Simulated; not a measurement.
Results of a calculation; reference values are marked as such.
Problem. The thorium ion Th2+, configuration [Rn] 5f1 6d1. Level of theory: scalar-relativistic Kohn-Sham, PBE, spin-unpolarised, spherical densities, finite nucleus; Fermi nuclear charge, rms radius 5.7848 fm (a radial shooting solver on a logarithmic mesh with Libxc functionals). Some entries of the table are withheld. Estimate them.

| orbital | occ. | eigenvalue (eV) | <r^2> (bohr^2) |
|---|---|---|---|
| 1s | 2 | -109918.9 | 0.0002786 |
| 2s | 2 | -20392.34 | 0.004174 |
| 2p | 6 | -17079.43 | 0.003689 |
| 3s | 2 | -5117.448 | 0.02673 |
| 3p | 6 | -4191.841 | 0.02843 |
| 3d | 10 | -3358.521 | 0.02364 |
| 4s | 2 | -1292.817 | (1) |
| 4p | 6 | -989.9973 | 0.1442 |
| 4d | 10 | -674.9811 | 0.1581 |
| 4f | 14 | (2) | 0.1610 |
| 5s | 2 | -291.1880 | 0.5443 |
| 5p | 6 | -198.9999 | 0.6926 |
| 5d | 10 | -99.5741 | 0.9874 |
| 6s | 2 | -55.8727 | 2.685 |
| 6p | 6 | -33.9686 | 4.036 |
| 6d | 1 | -13.7426 | 9.397 |
| 5f | 1 | -13.7017 | (3) |

Solution. 
(1) 4s <r^2> (bohr^2): 0.1242
(2) 4f eigenvalue (eV): -337.6896
(3) 5f <r^2> (bohr^2): 3.398

The run behind this needed 0.14 s (wall time) on one thread (processor not recorded).
